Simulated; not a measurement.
Values are calculated unless marked as measured or tabulated.
H, configuration 2p1 (not the ground configuration).

Code: a radial shooting solver on a logarithmic mesh with Libxc functionals. Model: scalar-relativistic Kohn-Sham, LDA (Slater exchange, VWN5 correlation), spin-unpolarised, spherical densities, finite nucleus; Gaussian nuclear charge, rms radius 0.8783 fm; without spin polarisation the odd electron is poorly described.

Energy parts (Ry):
part                    energy
total                 -0.23635
kinetic                0.22010
electron-nucleus      -0.46914
Hartree                0.17012
exchange-correlation  -0.15742

Orbitals (lengths in bohr, moments of r in powers of bohr; r(max) is where P^2 peaks; r(90%) holds 90 % of the orbital's charge):
| orbital | occ. | eigenvalue (Ry) | r(90%) | r(max) |
|---|---|---|---|---|
| 2p | 1 | -0.11329 | 8.55 | 4.258 |

The highest occupied level is 2p at -1.541 eV. The density falls to 0.001 e/bohr^3 at r = 3.75 bohr.

The calculation behind this took 0.02 s of wall time on one thread (processor not recorded).
